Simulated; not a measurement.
Po, configuration [Hg] 6p4. Method: non-relativistic Kohn-Sham, PBE, spin-unpolarised, spherical densities, point nucleus; relativity is left out, which matters for an element this heavy; computed with a radial shooting solver on a logarithmic mesh with Libxc functionals.

Unscreened Slater integrals over Kohn-Sham orbitals (eV).

| integral | value |
|---|---|
| F0(6p,6p) | 8.5584 |
| F2(6p,6p) | 4.5756 |
| F0(6p,6s) | 9.3816 |
| G1(6p,6s) | 6.1388 |
| F0(6p,5d) | 10.771 |
| F2(6p,5d) | 2.9941 |
| G1(6p,5d) | 0.89936 |
| G3(6p,5d) | 0.81687 |
| F0(6p,5p) | 10.950 |
| F2(6p,5p) | 2.4358 |
| G0(6p,5p) | 0.38744 |
| G2(6p,5p) | 0.52622 |
| F0(6s,6s) | 10.549 |
| F0(6s,5d) | 12.856 |
| G2(6s,5d) | 1.6477 |
| F0(6s,5p) | 13.156 |
| G1(6s,5p) | 0.81684 |
| F0(5d,5d) | 21.236 |
| F2(5d,5d) | 11.192 |
| F4(5d,5d) | 7.5296 |
| F0(5d,5p) | 23.039 |
| F2(5d,5p) | 12.014 |
| G1(5d,5p) | 15.081 |
| G3(5d,5p) | 9.4402 |
| F0(5p,5p) | 25.454 |
| F2(5p,5p) | 13.778 |

Derived for the open shells (J is the average intra-shell exchange parameter used in DFT+U). 6p: J = F2/5 = 0.9151 eV.

The calculation behind this took 2.8 s of wall time on one thread (processor not recorded).
